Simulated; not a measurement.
Ideal-gas functions of `[NH2][AlH][GaH2]` at 298.15 K and 1 bar, from a frequency run at PBE0-D4/def2-TZVP.

Molar mass 115.75 g/mol, point group Cs (symmetry number 1), electronic degeneracy 1, moments of inertia 26.957, 259.224, 279.104 u Å². Harmonic wavenumbers (cm⁻¹, unscaled): 59, 121, 249, 289, 390, 444, 489, 531, 569, 730, 773, 818, 1570, 1889, 1915, 1917, 3601, 3693.

Use S(trans) = R[1.5 ln M + 2.5 ln T − 1.1517]; rotational temperatures θ = 24.2544 K / I; S(rot) = R[ln(√π/σ · √(T³/θAθBθC)) + 1.5]; for each mode x = 1.438777 ν̃/T, S = R[x/(eˣ − 1) − ln(1 − e⁻ˣ)] and H = RT x/(eˣ − 1); 1 cm⁻¹ = 0.0119627 kJ/mol; R = 8.31446 J/(mol·K).

**Question.** By hand: the entropy, in J/(mol·K).

**Answer.** Translation 168.1. Rotation: θ = 0.8997, 0.0936, 0.0869 K, giving 108.7. Vibration, mode by mode: 18.79, 12.90, 7.27, 6.19, 4.18, 3.41, 2.87, 2.45, 2.12, 1.14, 0.96, 0.81, 0.04, 0.01, 0.01, 0.01, 0.00, 0.00, in all 63.2. Electronic 0.0. Sum 340.0 J/(mol·K).

**Question.** By hand: H − E and G − E in kJ/mol, counted from the electronic energy.

**Answer.** Zero-point energy ½ × 20047 × 0.0119627 = 119.9; thermal vibration 10.2; translation, rotation and pV give 4 RT = 9.9. H − E = 140.0 kJ/mol, and G − E = 140.0 − 298.15 × 340.0/1000 = 38.6 kJ/mol.

Vibration gives 19 % of the entropy, 31.7 J/(mol·K) of it from the modes under 150 cm⁻¹: soft modes count most, and the harmonic formula is weakest for them. The sum counts one conformer and one mirror image; others add a mixing term.

Wall-clock times of runs on this molecule (8 atoms): PBE0-D4/def2-TZVP relaxation, 50 s; PBE0-D4/def2-TZVP vibrational analysis, 80 s. They ran on 2 threads of AMD EPYC 7B13. The hosts were shared, and the program was a development build.
